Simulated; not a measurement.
Cm I, configuration [Rn] 5f7 6d1 7s2 (the NIST ground configuration).

Calculated with a radial shooting solver on a logarithmic mesh with Libxc functionals: scalar-relativistic Kohn-Sham, r2SCAN, spin-polarised, spherical densities, finite nucleus; open shells are filled with parallel spins first (spin-orbit coupling, left out, can overturn this in heavy ions); meta-GGA in the generalised Kohn-Sham scheme; Fermi nuclear charge, rms radius 5.8153 fm; hard spherical wall at 6 bohr.

Energy parts (eV):
part                       energy
total                  -849081.16
kinetic                1016124.66
electron-nucleus      -2165379.77
Hartree                 314063.90
exchange-correlation    -13889.95

Orbitals (lengths in bohr, moments of r in powers of bohr):
\begin{tabular}{lrrr}
orbital & occ. & eigenvalue (eV) & <r^4> \\ \hline
1s up & 1 & -128840.3 & 1.558e-07 \\
1s down & 1 & -128840.3 & 1.558e-07 \\
2s up & 1 & -24530.08 & 0.00002087 \\
2s down & 1 & -24530.06 & 0.00002087 \\
2p up & 3 & -20069.69 & 0.00001987 \\
2p down & 3 & -20069.66 & 0.00001987 \\
3s up & 1 & -6295.375 & 0.0007330 \\
3s down & 1 & -6294.188 & 0.0007328 \\
3p up & 3 & -5065.685 & 0.0009046 \\
3p down & 3 & -5064.436 & 0.0009044 \\
3d up & 5 & -4063.040 & 0.0007043 \\
3d down & 5 & -4062.081 & 0.0007040 \\
4s up & 1 & -1653.409 & 0.01445 \\
4s down & 1 & -1652.849 & 0.01447 \\
4p up & 3 & -1251.002 & 0.02047 \\
4p down & 3 & -1250.650 & 0.02047 \\
4d up & 5 & -867.6369 & 0.02548 \\
4d down & 5 & -867.1889 & 0.02544 \\
4f up & 7 & -471.1184 & 0.02752 \\
4f down & 7 & -470.1356 & 0.02739 \\
5s up & 1 & -376.9647 & 0.2519 \\
5s down & 1 & -373.5867 & 0.2476 \\
5p up & 3 & -251.0927 & 0.4172 \\
5p down & 3 & -246.3870 & 0.4100 \\
5d up & 5 & -122.9764 & 0.8197 \\
5d down & 5 & -117.2215 & 0.8147 \\
5f up & 7 & -6.3527 & 7.157 \\
5f down & 0 & -0.7532 & 10.83 \\
6s up & 1 & -56.5119 & 5.908 \\
6s down & 1 & -51.6782 & 6.387 \\
6p up & 3 & -25.7886 & 15.37 \\
6p down & 3 & -22.2854 & 17.55 \\
6d up & 1 & -0.3514 & 96.29 \\
6d down & 0 & 1.5177 & 115.3 \\
6f up & 0 & 12.8803 & 274.5 \\
6f down & 0 & 14.3310 & 279.5 \\
7s up & 1 & -2.5836 & 168.3 \\
7s down & 1 & -1.4359 & 185.4 \\
7p up & 0 & 3.6157 & 243.9 \\
7p down & 0 & 4.6034 & 253.7 \\
7d up & 0 & 14.4287 & 286.9 \\
7d down & 0 & 16.2952 & 272.9 \\
\end{tabular}

The highest occupied level is 6d up at -0.351 eV. The configuration is held as typed, so some empty levels lie below it. The spin density at the nucleus is 0.9 e/bohr^3 (1s 0.2, 2s -2.6, 3s -37.1, 4s 49.0, 5s -151.4, 6s 115.4, 7s 27.3). Spin moment in Bohr magnetons: 8. The density falls to 0.001 e/bohr^3 at r = 4.86 bohr.

Run time: the calculation behind this took 0.24 s of wall time on one thread (processor not recorded).
